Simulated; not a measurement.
Consider the substitution at a C–Ge bond: `N=[C](N)[GeH3]` + `[SiH3][SeH]` → `N=C(N)[Se][SiH3]` + GeH₄.

Gas-phase electronic energies from the program, PBE0-D4/def2-TZVP geometries. CCSD(T)/CBS adds triple-zeta CCSD(T) − MP2 to the extrapolated MP2 energy (def2 sets, frozen cores). Functionals use def2-TZVPP. For Ge, Se outer-core shells are correlated without core-valence functions, which leaves a few kJ/mol of doubt a bond. Scalar relativity is left out up to krypton. One conformer a species, not always the lowest.

`N=[C](N)[GeH3]`:

Z-matrix (Å, degrees):
```
Ge
C 1 1.974
H 1 1.544 2 109.3
H 1 1.530 2 109.1 3 -120.1
H 1 1.533 2 109.2 3 118.9
N 2 1.369 1 116.9 3 -16.4
N 2 1.272 1 115.7 3 167.0
H 6 1.004 2 119.5 1 19.3
H 6 1.009 2 118.8 1 171.8
H 7 1.024 2 112.4 1 178.4
```

`[SiH3][SeH]`:

Z-matrix (Å, degrees):
```
Si
Se 1 2.279
H 1 1.484 2 111.4
H 1 1.484 2 111.5 3 -122.1
H 1 1.483 2 104.9 3 119.0
H 2 1.469 1 93.0 3 60.4
```

`N=C(N)[Se][SiH3]`:

```xyz
11

N    -0.314    1.665    0.057
C     0.270    0.787    0.751
N     1.382    1.060    1.485
Se   -0.297   -1.075    1.021
Si   -0.817   -1.439   -1.164
H    -1.193    1.350   -0.334
H     2.013    0.308    1.697
H     1.781    1.974    1.345
H    -1.906   -0.533   -1.610
H    -1.288   -2.845   -1.215
H     0.369   -1.252   -2.034
```

GeH₄:

Z-matrix (Å, degrees):
```
Ge
H 1 1.534
H 1 1.534 2 109.5
H 1 1.534 2 109.5 3 -120.0
H 1 1.534 2 109.5 3 120.0
```

```csv
level,ΔE (kJ/mol),difference from CCSD(T)/CBS
r2SCAN-D4,-9.8,-9.2
ωB97X-V,-1.0,-0.4
B2PLYP,-2.2,-1.6
r2SCAN,-8.7,-8.1
HF/def2-TZVPP,11.0,11.6
SCS-MP2/def2-TZVPP,-2.8,-2.2
CCSD(T)/def2-TZVPP,-1.3,-0.7
MP2/def2-QZVPP,-6.4,-5.8
SCS-MP2/def2-QZVPP,-2.5,-1.9
CCSD/CBS(def2),3.8,4.4
CCSD(T)/CBS,-0.6,0
```

Largest T1 diagnostic among the species: 0.013.

From PBE to PBE0 (25 % exact exchange), in def2-TZVPP and without D4, ΔE moves by +4.0 kJ/mol. The D4 term adds −6.7 kJ/mol with B3LYP and −3.7 kJ/mol with PBE0; it sums over pairs of atoms, weighted by their polarisabilities, and B3LYP, whose exchange is more repulsive, gets the larger term. In def2-TZVPP, CCSD(T) changes the Hartree–Fock value by −12.3 kJ/mol (the triples alone add −4.4 kJ/mol) and MP2 changes it by −17.7 kJ/mol.

B3LYP here is the variant with VWN-RPA as its local correlation; programs differ in this.

CCSD(T)/CBS has its own doubt, a few kJ/mol and more with outer-core shells, so smaller differences from it don't rank the levels.

Wall-clock times of runs on species here (5 to 11 atoms): PBE0-D4/def2-TZVPP single point (4 runs), 0.7 to 14 s each on 2 to 4 threads; r2SCAN-D4/def2-TZVPP single point (4 runs), 1.4 to 17 s each on 2 to 4 threads; PBE0-D4/def2-TZVP relaxation (4 runs), 2.5 s to 3.5 min each on 2 to 4 threads; MP2/def2-QZVPP single point (3 runs), 7.5 to 68 s each on 2 to 4 threads; CCSD(T)/def2-QZVPP single point, 33 s on 2 threads; CCSD(T)/def2-TZVPP single point (4 runs), 2.8 s to 7 min each on 2 to 4 threads. They ran on Arm Neoverse V1 or Intel Xeon at 2.5 GHz (where recorded). Some hosts were shared, and the program was a development build.
